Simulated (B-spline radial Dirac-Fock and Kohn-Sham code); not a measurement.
# Scattering functions of Fr⁷⁰⁺

System: the Fr⁷⁰⁺ ion, [Ne] 3s2 3p5.

The run's input, task.json:

```json
{"items": [{
  "Z": 87,
  "q": 70,
  "cfg": [[1, 0, 2], [2, 0, 2], [2, 1, 6], [3, 0, 2], [3, 1, 5]],
  "A": 223,
  "rrms": 5.6951,
  "do": ["scatter"],
  "s": [0.0, 0.05, 0.1, 0.15, 0.2, 0.25, 0.3, 0.35, 0.4, 0.45, 0.5, 0.6, 0.7, 0.8, 0.9, 1.0, 1.1, 1.2, 1.4, 1.6, 1.8, 2.0, 2.5, 3.0, 3.5, 4.0, 5.0, 6.0],
  "pz": [0, 0.1, 0.2, 0.3, 0.4, 0.5, 0.6, 0.8, 1.0, 1.2, 1.4, 1.6, 1.8, 2.0, 2.5, 3.0, 4.0, 5.0, 7.0, 10.0, 15.0, 20.0, 30.0, 40.0, 60.0, 100.0],
  "hv_scatter": [1000, 2000, 5000, 8047.8, 10000, 30000, 50000, 1000000]
}]}
```

Run with: `python xray_run.py task.json out`

Calculated with a radial atomic solver, using Dirac-Fock densities. f₀ is the Fourier transform of the spherical electron density, S the Waller-Hartree incoherent function, and s = sin θ/λ. The electron scattering factor follows from the Mott-Bethe formula f_e = 0.023934 Å⁻¹·(Z − f₀)/s².

```
s (Å⁻¹)      f₀       S  f_e (Å)
      0  17.000   0.000        –
   0.05  16.996   0.005  670.190
    0.1  16.984   0.018  167.576
   0.15  16.964   0.041   74.499
    0.2  16.937   0.073   41.922
   0.25  16.902   0.113   26.844
    0.3  16.859   0.163   18.653
   0.35  16.808   0.220   13.714
    0.4  16.750   0.287   10.508
   0.45  16.685   0.361    8.311
    0.5  16.612   0.443    6.739
    0.6  16.446   0.629    4.691
    0.7  16.254   0.843    3.456
    0.8  16.036   1.082    2.654
    0.9  15.796   1.342    2.104
      1  15.534   1.621    1.710
    1.1  15.254   1.915    1.419
    1.2  14.956   2.222    1.197
    1.4  14.321   2.859    0.887
    1.6  13.647   3.512    0.686
    1.8  12.952   4.161    0.547
      2  12.253   4.792    0.447
    2.5  10.579   6.239    0.293
      3   9.132   7.462    0.207
    3.5   7.975   8.474    0.154
      4   7.093   9.316    0.120
      5   5.909  10.641    0.078
      6   5.090  11.680    0.054
```

f₀ starts at the number of electrons, 17, and has fallen to half at s ≈ 3.27 Å⁻¹. The sum of ⟨r²⟩ over the electrons is 0.2145 bohr². For an ion f_e diverges as s goes to zero, because of the net charge.
